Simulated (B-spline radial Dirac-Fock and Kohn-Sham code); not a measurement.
# Electron momentum distribution of Pu⁺: Compton profiles

System: plutonium as Pu⁺ in the configuration 1s2 2s2 2p6 3s2 3p6 3d10 4s2 4p6 4d10 4f14 5s2 5p6 5d10 5f6 6s2 6p6 7p1 (not the ground configuration).

Calculated with a radial atomic solver, using the impulse approximation on Dirac-Fock densities. pz is in atomic units of momentum; subshell profiles are per electron, for a selection of subshells; open shells are spread over both j values by their weights.

| pz | J total | J 3s1/2 | J 4d3/2 | J 7p1/2 | J 7p3/2 |
| --- | --- | --- | --- | --- | --- |
| 0 | 11.42 | 0.0565 | 0.0569 | 1.23 | 1.34 |
| 0.1 | 11.39 | 0.0565 | 0.0569 | 1.22 | 1.32 |
| 0.2 | 11.20 | 0.0565 | 0.0569 | 1.11 | 1.18 |
| 0.3 | 10.78 | 0.0565 | 0.0569 | 0.855 | 0.834 |
| 0.4 | 10.27 | 0.0564 | 0.0569 | 0.532 | 0.457 |
| 0.5 | 9.794 | 0.0563 | 0.0569 | 0.271 | 0.199 |
| 0.6 | 9.394 | 0.0562 | 0.0569 | 0.119 | 0.0779 |
| 0.8 | 8.677 | 0.0560 | 0.0569 | 0.0286 | 0.0317 |
| 1 | 7.960 | 0.0557 | 0.0569 | 0.0236 | 0.0298 |
| 1.2 | 7.290 | 0.0553 | 0.0569 | 0.0211 | 0.0212 |
| 1.4 | 6.725 | 0.0548 | 0.0569 | 0.0151 | 0.0122 |
| 1.6 | 6.271 | 0.0543 | 0.0568 | 0.00941 | 0.00630 |
| 1.8 | 5.899 | 0.0537 | 0.0568 | 0.00541 | 0.00321 |
| 2 | 5.576 | 0.0531 | 0.0568 | 0.00306 | 0.00187 |
| 2.5 | 4.838 | 0.0513 | 0.0566 | 0.00120 | 0.00129 |
| 3 | 4.136 | 0.0491 | 0.0562 | 0.00109 | 0.00120 |
| 4 | 3.040 | 0.0441 | 0.0541 | 0.000729 | 0.000525 |
| 5 | 2.437 | 0.0384 | 0.0496 | 0.000269 | 0.000169 |
| 7 | 1.809 | 0.0267 | 0.0349 | 0.000106 | 0.000114 |
| 10 | 1.123 | 0.0132 | 0.0133 | 5.18e-05 | 3.23e-05 |
| 15 | 0.5564 | 0.00487 | 0.00257 | 1.07e-05 | 1.21e-05 |
| 20 | 0.3194 | 0.00433 | 0.00223 | 8.01e-06 | 5.92e-06 |
| 30 | 0.1294 | 0.00250 | 0.00106 | 1.03e-06 | < 1e-6 |
| 40 | 0.06256 | 0.000692 | 0.000313 | < 1e-6 | < 1e-6 |
| 60 | 0.02066 | 0.000136 | 2.86e-05 | < 1e-6 | < 1e-6 |
| 100 | 0.004956 | 8.89e-05 | < 1e-6 | < 1e-6 | < 1e-6 |

J(0) = 11.42. The 6p3/2 subshell gives the largest part, 15 %.

Mean momentum ⟨p⟩ by subshell (a.u.): 1s1/2 116, 2s1/2 41.2, 2p1/2 53.4, 2p3/2 42.4, 3s1/2 20.4, 3p1/2 24.2, 3p3/2 20.9, 3d3/2 25.1, 3d5/2 24.2, 4s1/2 10.9, 4p1/2 12.3, 4p3/2 10.9, 4d3/2 12.3, 4d5/2 11.9, 4f5/2 13.0, 4f7/2 12.8, 5s1/2 5.47, 5p1/2 5.88, 5p3/2 5.25, 5d3/2 5.32, 5d5/2 5.13, 5f5/2 3.83, 5f7/2 3.71, 6s1/2 2.27, 6p1/2 2.30, 6p3/2 1.94, 7p1/2 0.587, 7p3/2 0.539.
